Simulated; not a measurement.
Total energies of cis-Ni(H2O)2(acac)2 (C₁₀H₁₈NiO₆) from the program at CAM-B3LYP-D4/def2-TZVP, gas phase (1 Eh = 27.2114 eV = 2625.5 kJ/mol). The reference geometry is relaxed at PBE-D4/def2-SVP.

| state | geometry | energy (Eh) |
| --- | --- | --- |
| charge 0 triplet | reference | -2351.82412 |
| charge 1 quartet | reference | -2351.53207 |
| free Ni atom (triplet) | – | -1508.37144 |
| free O atom (triplet) | – | -75.07325 |
| free H atom (doublet) | – | -0.49881 |
| free C atom (triplet) | – | -37.83702 |

Single mean-field runs in def2-TZVP are fitted with def2-universal-jkfit.

Other spin states of the ions weren't run at this level and may lie lower.

Problem. Work out the vertical ionisation energy to the quartet.

Solution. E(charge 1 quartet) − E(charge 0 triplet) = -2351.53207 − (-2351.82412) = 0.29205 Eh = 7.95 eV. For comparison, −ε of the highest occupied level of the spin that leaves is 7.46 eV at this level, 0.49 eV less.

Problem. What is the binding energy per atom against free atoms?

Solution. Atoms: 1 × (-1508.37144) + 6 × (-75.07325) + 18 × (-0.49881) + 10 × (-37.83702) = -2346.15972 Eh. Binding: -2346.15972 − (-2351.82412) = 5.66440 Eh = 154.14 eV, or 4.40 eV for each of 35 atoms (no zero-point energy, no counterpoise term).

 The singlet lies 0.43 eV above the triplet at this level but is left out (at the level of its geometry, restricted singlet, unstable towards broken spin symmetry).

Of two timed runs behind this (CAM-B3LYP-D4/def2-TZVP single point; inputs of 35 atoms), the shorter needed 20 s of wall time and the longer 23 s, on one NVIDIA H100 GPU, with 2 threads of AMD EPYC 7R13. Launch command: `dft run in.yaml --threads 2 --pin off --events-out ev --progress --plain --max-ram 22528MiB --backend cuda --devices 0, --max-vram 18GiB`. The hosts and some GPUs were shared, and the program was a development build.
